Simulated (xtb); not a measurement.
Intended: C4H9OSn (SMILES CC(C)(C)[O][Sn+]), charge +1, singlet, geometry from GFN2-xTB (such geometries of metal compounds can be far from the true shape), atoms displaced at random by about 0.06 Å a coordinate, GFN2-xTB in xtb.

xtb was given this input:
```
$ xtb mol.xyz --gfn 2 --chrg 1 --uhf 0 --opt --alpb watr --json

# file mol.xyz
15

Sn     0.57674339     0.98833375     0.97033366
O     -0.10622925    -0.15937031    -0.26471277
C     -0.68775731    -1.18700731    -1.15741284
C      0.35022565    -2.17409218    -1.41731466
C     -1.81249826    -1.85801320    -0.56295590
C     -1.03506579    -0.42996599    -2.48450009
H      0.03974648    -2.99310512    -2.10444830
H      0.64264434    -2.72282298    -0.53155969
H      1.34887604    -1.78026398    -1.82754584
H     -1.71146702    -2.36639246     0.42457077
H     -2.53339903    -2.41632932    -1.26628481
H     -2.71871811    -1.04731938    -0.28923901
H     -0.12558665     0.07603565    -2.89565127
H     -1.58686240     0.40643951    -2.14783429
H     -1.25420082    -1.18023664    -3.28312857
```

The log (banner, timings and long lists left out):

```
   ID    Z sym.   atoms
    1   50 Sn     1
    2    8 O      2
    3    6 C      3-6
    4    1 H      7-15

           -------------------------------------------------
          |                Calculation Setup                |
           -------------------------------------------------

########################################################################
[ERROR] Program stopped due to fatal error
-2- Could not setup defaults
-1- solv_model_loadInternalParam: solvent: 'watr' is not parametrized
########################################################################
```

**Question.** What went wrong, and how is it mended?

**Answer.** The solvent name is misspelt. The program stops before any SCF cycle: `-1- solv_model_loadInternalParam: solvent: 'watr' is not parametrized`. Mend: a solvent from the ALPB list, or none as in the mended run.
```diff
-$ xtb mol.xyz --gfn 2 --chrg 1 --uhf 0 --opt --alpb watr --json
+$ xtb mol.xyz --gfn 2 --chrg 1 --uhf 0 --opt --json
```
The mended run converges to -18.96235 Eh.
